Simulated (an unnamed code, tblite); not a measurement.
Isomers of Li5H6 (doublet), found by a short tight-binding search and relaxed with r2SCAN-D4/def2-TZVP in the unnamed code.

The xTB rows come from tblite. Correlated methods freeze no core orbitals; core or outer-core shells of Li are correlated, in sets that lack core-valence functions.

Other spin states were run for one of them alone.

A:

```xyz
11

Li    1.477   -1.412   -0.514
Li   -0.131   -0.113   -1.886
Li    0.420    0.609    0.479
Li   -2.938    0.441   -0.015
Li   -0.977   -1.606    0.115
H     0.536   -1.098    1.022
H     0.616    1.905    2.136
H    -0.034   -1.854   -1.448
H    -1.188    0.394   -0.444
H     1.409    0.356   -1.033
H     0.810    2.377    1.589
```

B:

```xyz
11

Li    2.286    1.661    0.223
Li   -1.349   -0.327    0.257
Li    1.218   -0.309    1.760
Li    0.710   -0.435   -1.125
Li   -0.354    1.790   -1.186
H     0.256   -1.107    0.523
H    -1.007    0.159   -1.411
H    -3.048   -1.488    0.605
H    -2.713   -1.868    0.053
H     1.387    1.283   -1.234
H     2.614    0.641    1.535
```

C:

```xyz
11

Li   -0.9603   -2.7757   -0.3585
Li   -1.0425   -0.4154    1.6308
Li   -0.4912   -0.3088   -1.2337
Li    1.3722   -1.1508    0.8475
Li    0.5612    1.3527    0.4571
H     1.2376   -0.0089   -0.5288
H    -0.2646   -1.9978    1.0565
H     1.0553    3.3147    0.1611
H    -1.1169    0.7066    0.2340
H    -1.1309   -1.8646   -1.7485
H     0.7802    3.1481   -0.5175
```

Problem. Estimate their order by electronic energy at CCSD(T)/def2-TZVPP, counted from the lowest.

Solution. A (0.0) < B (0.3) < C (4.4), in kcal/mol. Gaps under about 2 kJ/mol are ties within the noise of geometry and basis.

Problem. Do the other levels pick the same lowest one?

Solution. Not GFN1-xTB, GFN2-xTB. Energies above each level's lowest (kcal/mol):

```json
{"level": "GFN1-xTB", "A": "27.3", "B": "0.0", "C": "11.1"}
{"level": "GFN2-xTB", "A": "9.0", "B": "4.1", "C": "0.0"}
{"level": "HF/def2-TZVPP", "A": "0.0", "B": "1.2", "C": "4.9"}
{"level": "PBE-D4/def2-TZVP", "A": "0.0", "B": "0.2", "C": "5.0"}
{"level": "r2SCAN-D4/def2-TZVP", "A": "0.0", "B": "0.1", "C": "4.7"}
{"level": "PBE0-D4/def2-TZVP", "A": "0.0", "B": "0.7", "C": "5.4"}
{"level": "r2SCAN0-D4/def2-TZVP", "A": "0.0", "B": "0.3", "C": "5.0"}
{"level": "PBE-QIDH/def2-TZVP", "A": "0.0", "B": "1.5", "C": "6.0"}
{"level": "MP2/def2-TZVPP", "A": "0.0", "B": "1.2", "C": "5.1"}
{"level": "CCSD/def2-TZVPP", "A": "0.0", "B": "0.3", "C": "4.4"}
{"level": "CCSD(T)/def2-TZVPP", "A": "0.0", "B": "0.3", "C": "4.4"}
```
Point groups (tolerance 0.1 Å): A not assigned, B not assigned, C Cs. Lower isomers may exist.

Timing (inputs of 11 atoms), on Arm Neoverse V2: PBE-D4/def2-TZVP single point in the unnamed code (3 runs), 1.1 to 1.2 s each on 4 threads; PBE0-D4/def2-TZVP single point in the unnamed code (3 runs), 1.2 to 1.8 s each on 4 threads; r2SCAN-D4/def2-TZVP single point in the unnamed code (3 runs), 2.1 to 2.3 s each on 4 threads; r2SCAN0-D4/def2-TZVP single point in the unnamed code (3 runs), 2.1 to 2.7 s each on 4 threads; CCSD(T)/def2-TZVPP single point in the unnamed code (3 runs), 4.5 to 5.4 min each on 4 threads. The times give a sense of scale, and aren't a controlled comparison. The hosts were shared, and the unnamed code was a development build.
